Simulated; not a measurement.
Reaction (ligand exchange at the Si–C bond): `BOC[SiH2]Br` + `BO` → `BO[SiH2]Br` + `BOC`

Isolated molecules relaxed with PBE0-D4/def2-TZVP; ΔE leaves out vibrations. CBS: MP2 limit from def2 TZ/QZ plus the TZ coupled-cluster correction, frozen cores. This one scheme is used for every species. Functionals use def2-TZVPP. B3LYP here is the variant with VWN-RPA as its local correlation; programs differ in this. For Br outer-core shells are correlated without core-valence functions, which leaves a few kJ/mol of doubt a bond. Scalar relativity is left out up to krypton. Each species was taken in one conformer, which may not be the lowest.

| level | ΔE (kcal/mol) | difference from CCSD(T)/CBS |
| --- | --- | --- |
| PBE-D4 | -20.6 | 3.7 |
| r2SCAN-D4 | -23.8 | 0.5 |
| PBE0-D4 | -22.0 | 2.3 |
| B3LYP-D4 | -24.2 | 0.1 |
| ωB97X-V | -23.9 | 0.4 |
| ωB97M-V | -23.6 | 0.7 |
| B2PLYP | -25.5 | -1.2 |
| PBE | -21.4 | 2.9 |
| r2SCAN | -24.0 | 0.3 |
| PBE0 | -22.8 | 1.5 |
| B3LYP | -25.5 | -1.2 |
| HF/def2-TZVPP | -30.1 | -5.8 |
| MP2/def2-TZVPP | -24.7 | -0.4 |
| SCS-MP2/def2-TZVPP | -25.8 | -1.5 |
| CCSD/def2-TZVPP | -25.0 | -0.7 |
| CCSD(T)/def2-TZVPP | -24.2 | 0.1 |
| HF/def2-QZVPP | -30.5 | -6.2 |
| MP2/def2-QZVPP | -24.9 | -0.6 |
| SCS-MP2/def2-QZVPP | -25.9 | -1.6 |
| HF/CBS(def2) | -30.6 | -6.3 |
| MP2/CBS(def2) | -24.8 | -0.5 |
| CCSD/CBS(def2) | -25.1 | -0.8 |
| CCSD(T)/CBS | -24.3 | 0 |

Largest T1 diagnostic among the species: 0.014.

From PBE to PBE0 (25 % exact exchange), in def2-TZVPP and without D4, ΔE moves by −1.4 kcal/mol. In def2-TZVPP, CCSD(T) changes the Hartree–Fock value by +5.9 kcal/mol (the triples alone add +0.8 kcal/mol) and MP2 changes it by +5.3 kcal/mol.

CCSD(T)/CBS has its own doubt, a few kJ/mol and more with outer-core shells, so smaller differences from it don't rank the levels.

Wall-clock times of runs on species here (5 to 11 atoms): PBE-D4/def2-TZVPP single point (4 runs), 0.75 to 1.9 s each on 2 to 4 threads; B97M-V/def2-TZVPP single point (3 runs), 2.5 to 7.5 s each on 2 to 4 threads; MP2/def2-QZVPP single point (3 runs), 5 to 15 s each on 4 threads; CCSD(T)/def2-TZVPP single point (4 runs), 2.5 to 82 s each on 2 to 4 threads. They ran on various AMD EPYC and Arm Neoverse processors (where recorded). Some hosts were shared, and the program was a development build.
